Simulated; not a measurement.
Consider the formal exchange of groups at the Si–Si bond: `CN[SiH](N)[SiH3]` + `[SH][GeH3]` → `[SiH3][GeH2][SH]` + `CN[SiH2]N`.

Calculated with an electronic-structure code (gas phase, PBE0-D4/def2-TZVP geometries, no zero-point term in ΔE). CCSD(T)/CBS adds triple-zeta CCSD(T) − MP2 to the extrapolated MP2 energy (def2 sets, frozen cores). DFT in def2-TZVPP. B3LYP here is the variant with VWN-RPA as its local correlation; programs differ in this. For Ge outer-core shells are correlated without core-valence functions, which leaves a few kJ/mol of doubt a bond. Scalar relativity is left out up to krypton. Each species was taken in one conformer, which may not be the lowest.

`CN[SiH](N)[SiH3]`:

```xyz
15

C     0.880    1.910    1.075
N     0.338    0.571    1.124
Si    0.353   -0.543   -0.180
N     0.306   -2.121    0.488
Si   -1.471   -0.427   -1.665
H     1.297    2.202    2.043
H     1.694    1.944    0.347
H     0.146    2.671    0.781
H    -0.367    0.442    1.834
H     1.588   -0.164   -0.936
H     1.021   -2.435    1.124
H    -0.108   -2.887   -0.018
H    -1.458    0.874   -2.392
H    -1.450   -1.513   -2.689
H    -2.768   -0.523   -0.935
```

`[SH][GeH3]`:

Cartesian coordinates in Å:
```
S 1.564 0.335 -0.637
Ge -0.489 -0.265 -0.026
H 1.747 1.166 0.402
H -1.415 0.960 0.014
H -0.461 -0.943 1.352
H -0.946 -1.253 -1.105
```

`[SiH3][GeH2][SH]`:

```xyz
9

Si    0.120    0.748   -1.403
Ge   -0.444   -0.161    0.721
S     1.259   -1.484    1.297
H     1.388    1.514   -1.298
H    -0.969    1.656   -1.850
H     0.283   -0.350   -2.390
H    -1.739   -0.994    0.665
H    -0.621    0.935    1.789
H     0.723   -1.864    2.469
```

`CN[SiH2]N`:

```xyz
12

C    -1.194   -0.957   -1.181
N    -0.496   -0.595    0.031
Si    0.383    0.852    0.274
N     1.579    0.557    1.462
H    -1.110   -2.030   -1.383
H    -0.746   -0.432   -2.028
H    -2.261   -0.699   -1.165
H    -0.805   -1.097    0.848
H    -0.363    2.027    0.820
H     0.849    1.214   -1.098
H     1.863    1.289    2.091
H     2.302   -0.130    1.329
```

Question: Is it downhill or uphill in electronic energy at CCSD(T)/CBS, and by how much? (Best estimate.)

Answer: the program gave: Downhill: ΔE = -26.6 kJ/mol.

Question: What do these levels give: PBE-D4, PBE0-D4, ωB97X-V, B2PLYP, B3LYP, HF/def2-TZVPP, MP2/def2-TZVPP, CCSD(T)/def2-TZVPP, MP2/def2-QZVPP, SCS-MP2/def2-QZVPP, HF/CBS(def2), CCSD/CBS(def2)? (Best estimate.)

Answer: Computed: PBE-D4 -18.4, PBE0-D4 -20.9, ωB97X-V -22.9, B2PLYP -26.9, B3LYP -26.1, HF/def2-TZVPP -29.4, MP2/def2-TZVPP -29.1, CCSD(T)/def2-TZVPP -25.3, MP2/def2-QZVPP -29.7, SCS-MP2/def2-QZVPP -29.0, HF/CBS(def2) -29.0, CCSD/CBS(def2) -27.7 kJ/mol.

Largest T1 diagnostic among the species: 0.012.

Wall-clock times of runs on species here (6 to 15 atoms): PBE-D4/def2-TZVPP single point (4 runs), 1.5 to 6.5 s each on 2 to 4 threads, plus one NVIDIA H100 GPU for one of the runs; wB97X-V/def2-TZVPP single point (4 runs), 4.1 to 12 s each on 2 to 4 threads, plus one NVIDIA H100 GPU for one of the runs; PBE0-D4/def2-TZVP relaxation (4 runs), 8.5 to 30 s each on 2 to 4 threads, plus one NVIDIA H100 GPU for one of the runs; PBE0-D4/def2-TZVP vibrational analysis (3 runs), 33 s to 2.8 min each on 2 to 4 threads. They ran on various AMD EPYC and Intel Xeon processors (where recorded). Some hosts and some GPUs were shared, so the times are rough. The program was a development build.
